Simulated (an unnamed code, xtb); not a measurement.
One start relaxed at several levels (xtb for GFN2-xTB, else the unnamed code in def2-TZVP; the unnamed code runs restricted): C3H12Si2 (intended: SMILES CCC([SiH3])[SiH3]), force-field geometry of the drawing.

```xyz
17

C     -1.9270    -0.5064     0.9263
C     -0.4149    -0.7016     0.8076
C      0.1546    -0.1288    -0.5025
Si     1.9264    -0.6965    -0.7398
Si     0.1439     1.7515    -0.5260
H     -2.1805     0.5702     1.0133
H     -2.2953    -1.0226     1.8378
H     -2.4445    -0.9376     0.0432
H      0.0876    -0.2362     1.6841
H     -0.2168    -1.7955     0.8464
H     -0.4353    -0.5000    -1.3673
H      2.7517    -0.2124     0.3771
H      2.4499    -0.1629    -2.0061
H      1.9688    -2.1657    -0.7780
H     -1.2380     2.2522    -0.5165
H      0.8643     2.2624     0.6498
H      0.8052     2.2300    -1.7493
```
Charge 0, spin multiplicity 1.

Bonds are judged by distance (1.2 times the sum of covalent radii, 1.32 for bridging hydrogen, 1.5 where pieces are held stiffly; atoms across a flat four-ring of two O, N, S or halogen bridges, and doubly bridged s-block atoms, are not joined).

```json
[
 {"level": "GFN2-xTB", "first stationary point": "minimum", "lowering from it (kcal/mol)": "0.0", "final structure": "same bonds", "point group": "C1", "C–C bonds (Å)": "1.524 to 1.532", "C–Si bonds (Å)": "1.907", "C–H bonds (Å)": "1.087 to 1.097", "lowest mode (cm⁻¹)": "78", "rough cost (core-s, shared machine)": "-"},
 {"level": "PBE", "first stationary point": "minimum", "lowering from it (kcal/mol)": "0.0", "final structure": "same bonds", "point group": "C1", "C–C bonds (Å)": "1.530 to 1.548", "C–Si bonds (Å)": "1.894 to 1.896", "C–H bonds (Å)": "1.100 to 1.107", "lowest mode (cm⁻¹)": "64", "rough cost (core-s, shared machine)": "700"},
 {"level": "PBE0", "first stationary point": "minimum", "lowering from it (kcal/mol)": "0.0", "final structure": "same bonds", "point group": "C1", "C–C bonds (Å)": "1.521 to 1.539", "C–Si bonds (Å)": "1.881 to 1.883", "C–H bonds (Å)": "1.093 to 1.100", "lowest mode (cm⁻¹)": "70", "rough cost (core-s, shared machine)": "1000"}
]
```

GFN2-xTB: Another start of this set ends 0.17 kcal/mol lower at this level (same bonds; that end against this one: another conformation, C–C–C–Si torsions 65° against 61/173°; Cs).
